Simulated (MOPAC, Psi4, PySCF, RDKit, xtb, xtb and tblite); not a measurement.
Two geometries of SMILES CC(C)CC[SeH], relaxed at GFN2-xTB with one dihedral held; other torsions can differ between them too.

Structure A

```
18

C     -1.7059     0.3425     1.1893
C     -0.7606    -0.3238     0.1920
C     -1.2210    -0.0390    -1.2357
C      0.6717     0.1743     0.4153
C      1.7114    -0.6451    -0.3495
Se     2.7751     0.4031    -1.6456
H     -1.6889     1.4229     1.0631
H     -2.7251    -0.0045     1.0371
H     -1.4148     0.1113     2.2115
H     -0.7831    -1.4065     0.3625
H     -2.2260    -0.4227    -1.3956
H     -1.2313     1.0338    -1.4198
H     -0.5621    -0.5070    -1.9643
H      0.7254     1.2258     0.1238
H      0.8975     0.1270     1.4826
H      1.2586    -1.4668    -0.9047
H      2.4654    -1.0652     0.3182
H      1.6410     0.8067    -2.4483
```

Structure B

```
18

C      1.7143     0.3994     1.1879
C      0.7795    -0.3393     0.2332
C      1.2180    -0.1155    -1.2111
C     -0.6636     0.1164     0.4695
C     -1.7127    -0.6575    -0.3102
Se    -1.7455    -2.5919     0.0917
H      1.6821     1.4705     0.9974
H      2.7386     0.0591     1.0563
H      1.4274     0.2256     2.2227
H      0.8379    -1.4124     0.4516
H      2.2661    -0.3806    -1.3287
H      1.0950     0.9293    -1.4908
H      0.6413    -0.7304    -1.8976
H     -0.7565     1.1714     0.1946
H     -0.8867     0.0337     1.5373
H     -2.7137    -0.2775    -0.0965
H     -1.5448    -0.6031    -1.3860
H     -1.9860    -2.4229     1.5083
```

### Question
Which is lower in energy at the level PBE0-D3(BJ)/def2-SVP // GFN2-xTB run with Psi4 1.11, and by how much?

### Answer
B is lower, by 3.35 kcal/mol (dihedral C2–C4–C5–Se6: 120° in A, 60° in B).

E(B) − E(A) in kcal/mol at the other levels, on the same two geometries: GFN2-xTB (xtb and tblite) -2.03; PBE0/def2-SVP // GFN2-xTB (Psi4) -3.24; PBE/def2-SVP // GFN2-xTB (Psi4) -3.17; PBE-D3(BJ)/def2-SVP // GFN2-xTB (Psi4) -3.28; UFF // GFN2-xTB (RDKit) -2.49; PM3, restricted, heats of formation // GFN2-xTB (MOPAC) -1.75; PM7, restricted, heats of formation // GFN2-xTB (MOPAC) -0.76; GFN1-xTB // GFN2-xTB (xtb) -2.46; restricted B3LYP/6-31G*, spherical d, density fitting // GFN2-xTB (PySCF) -2.58; restricted Hartree-Fock/6-31G*, spherical d, density fitting // GFN2-xTB (PySCF) -2.54; restricted LDA (SVWN5)/6-31G*, spherical d, density fitting // GFN2-xTB (PySCF) -3.23; restricted B3LYP/3-21G, density fitting // GFN2-xTB (PySCF) -3.01.
